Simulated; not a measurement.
Reactions of C$_{2}$H$_{6}$BFSe (`C[Se]BCF`).

Program: an electronic-structure code. Geometries: PBE0-D4/def2-TZVP. ΔE: electronic, gas phase. CCSD(T)/CBS adds triple-zeta CCSD(T) − MP2 to the extrapolated MP2 energy (def2 sets, frozen cores). This one scheme is used for every species. DFT in def2-TZVPP. B3LYP here is the variant with VWN-RPA as its local correlation; programs differ in this. Elements past krypton have def2 core potentials. For Ge, I, Se, Sn, Ti outer-core shells are correlated without core-valence functions, which leaves a few kJ/mol of doubt a bond. Scalar relativity is left out up to krypton. One conformer a species, not always the lowest. Close contacts that the SMILES don't draw, and that count in the energies: Al···F 2.14 Å in `FC[BH][AlH2]`.

| reaction | HF/CBS(def2) (eV) | B2PLYP (eV) | B3LYP-D4 (eV) | PBE-D4 (eV) | CCSD(T)/CBS(def2) (eV) |
| --- | --- | --- | --- | --- | --- |
| `C[Se]BCF` + `C[B](F)[AlH2]` → `FC[BH][AlH2]` + `C[Se]B(C)F` | -0.07 | -0.13 | -0.14 | -0.14 | -0.17 |
| `C[Se]BCF` + `[SH][SnH2][Cl]` → `FC[S][SnH2][Cl]` + `B[Se]C` | 0.45 | 0.37 | 0.35 | 0.32 | 0.34 |
| `C[Se]BCF` + `[OH][AlH][OH]` → `[OH][AlH][O]CF` + `B[Se]C` | 0.18 | 0.29 | 0.28 | 0.32 | 0.35 |
| `C[Se]BCF` + `N=CCO` → `OBCF` + `C[Se]CC=N` | -0.96 | -0.94 | -0.94 | -0.83 | -0.95 |
| `C[Se]BCF` + `[Cl][Ti]([Cl])([Cl])[I]` → `C[Se][Ti]([Cl])([Cl])[Cl]` + `FCBI` | 0.52 | 0.52 | 0.47 | 0.49 | 0.47 |
| `C[Se]BCF` + `FCC(F)(F)F` → `FCBCF` + `C[Se]C(F)(F)F` | 1.21 | 1.13 | 1.05 | 1.06 | 1.19 |
| `C[Se]BCF` + `[F][GeH3]` → `FBCF` + `C[Se][GeH3]` | -0.67 | -0.58 | -0.61 | -0.56 | -0.57 |
| `C[Se]BCF` + `CSB(O)F` → `C[Se]BF` + `CSB(O)CF` | 0.23 | 0.17 | 0.15 | 0.12 | 0.17 |
| `C[Se]BCF` + `[F][Al]([F])[F]` → `C[Se][Al]([F])[F]` + `FBCF` | -0.09 | 0.07 | 0.01 | 0.03 | 0.13 |
| `C[Se]BCF` + `CB(O)O` → `B[Se]C` + `CB(O)OCF` | 0.20 | 0.30 | 0.29 | 0.33 | 0.32 |

Largest T1 diagnostic: 0.025, for `C[Se][Ti]([Cl])([Cl])[Cl]`.

Wall-clock times of runs on species here (4 to 12 atoms): PBE-D4/def2-TZVPP single point (28 runs), 0.35 to 17 s each on 2 to 4 threads, plus one NVIDIA H100 GPU for one of the runs; PBE0-D4/def2-TZVP vibrational analysis (23 runs), 11 s to 5.4 min each on 2 to 4 threads, plus one NVIDIA H100 GPU for one of the runs. They ran on various AMD EPYC, Arm Neoverse and Intel Xeon processors (where recorded). Some hosts and some GPUs were shared, so the times are rough. The program was a development build.
